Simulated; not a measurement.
Input:

```yaml
crystal:
  periodic: [false, false, false]
  atoms:
    - { symbol: "N", position_ang: [0.0578, 2.3768, -0.7718] }
    - { symbol: C, position_ang: [-0.0252, 1.0452, -0.2984] }
    - { symbol: C, position_ang: [-0.0808, -0.0785, 0.0905] }
    - { symbol: Si, position_ang: [-0.0243, -1.8183, 0.7429] }
    - { symbol: H, position_ang: [0.76456, 2.97973, -0.41509] }
    - { symbol: H, position_ang: [-0.84739, 2.93524, -0.70873] }
    - { symbol: H, position_ang: [1.301, -2.3867, 0.8485] }
    - { symbol: H, position_ang: [-0.847, -2.6807, -0.1726] }
    - { symbol: H, position_ang: [-0.7172, -1.8653, 2.136] }
basis:
  gaussian: { orbitals: def2-SVP }
hamiltonian:
  xc: pbe0
  dispersion: d4
relax:
  f_tol: 0.015
  max_steps: 40
output:
  orbitals: {}
```

Run as:

```bash
$ dft run input.yaml --threads 1 --pin off --max-ram 2048MiB --backend cpu --events-out ev --progress --plain --runs-dir out
```

Hardware: 1 thread of Intel(R) Xeon(R) Processor @ 2.70GHz, with other jobs on the host.

**Question.** Roughly how long does this run take, and how much memory?

**Answer.** 29 s, with a peak of 0.17 GiB, for 7 ionic steps.
